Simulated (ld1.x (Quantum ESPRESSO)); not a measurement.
# einsteinium: ultrasoft pseudisation with PBE, scalar-relativistic reference atom.

| Quantity | Value |
| --- | --- |
| Element | einsteinium |
| Generator | ld1.x (Quantum ESPRESSO) 7.5 |
| Type | ultrasoft |
| Functional | PBE |
| Relativity | scalar-relativistic |
| Frozen core | [Xe] 4f14 5d10 |
| Valence charge | 21 |
| Reference configuration | 5f11 6s2 6p6 6d0 7s0 7p0 (charge +2) |
| Partial waves | 6s (bound): rcut 1.60, rcutus 1.95 bohr; 7s (bound, empty): rcut 1.60, rcutus 1.95 bohr; 6p (bound): rcut 2.40, rcutus 2.55 bohr; 7p (bound, empty): rcut 2.40, rcutus 2.55 bohr; 6d (bound, empty): rcut 2.50, rcutus 3.05 bohr; 6d channel at 0.65 Ry: rcut 2.50, rcutus 3.05 bohr; 5f (bound): rcut 1.35, rcutus 1.60 bohr; 5f channel at -0.6 Ry: rcut 1.35, rcutus 1.60 bohr |
| Local potential | all-electron potential smoothed inside 2.50 bohr (lloc = -1) |
| Core correction | a·sin(br)/r model core inside 1.10 bohr |
| Augmentation charge | PSQ, inside the norm-conserving radii |

All-electron outer shells of the reference configuration (PBE, scalar-relativistic, ld1.x):

```json
{"shell": "5p", "level (eV)": "-286.56", "outermost node (bohr)": "0.36", "outermost maximum (bohr)": "0.62"}
{"shell": "5d", "level (eV)": "-145.95", "outermost node (bohr)": "0.38", "outermost maximum (bohr)": "0.69"}
{"shell": "6s", "level (eV)": "-72.77", "outermost node (bohr)": "0.67", "outermost maximum (bohr)": "1.17"}
{"shell": "6p", "level (eV)": "-39.05", "outermost node (bohr)": "0.77", "outermost maximum (bohr)": "1.43"}
{"shell": "5f", "level (eV)": "-19.02", "outermost node (bohr)": "0.38", "outermost maximum (bohr)": "0.84"}
{"shell": "7s", "level (eV)": "-15.57", "outermost node (bohr)": "1.52", "outermost maximum (bohr)": "2.91"}
{"shell": "6d", "level (eV)": "-13.07", "outermost node (bohr)": "0.93", "outermost maximum (bohr)": "2.13"}
{"shell": "7p", "level (eV)": "-9.98", "outermost node (bohr)": "1.95", "outermost maximum (bohr)": "3.88"}
```

Calculated quality:

```json
{"Largest excitation error": "-149 meV (all-electron minus pseudo) for 5f10 6s2 6p6 6d0 7s0 7p0, out of 7 test configurations", "Lowest eigenvalue of the overlap operator": "-0.84 (p channel); it is negative, so in a basis up to 400 Ry S is not positive definite and the file is unfit for use", "Density cutoff estimated by the generator": "318 Ry"}
```

The ghost test of this file was not conclusive. Its overlap operator is not positive definite in a basis up to 400 Ry (lowest eigenvalue s -0.06, p -0.84, d -0.48), so the file is unfit for use: the generalised eigenproblem breaks down once the basis is large enough, and its test numbers describe a broken file.

Generation and tests took about 2.8 s on one core of a shared server CPU.
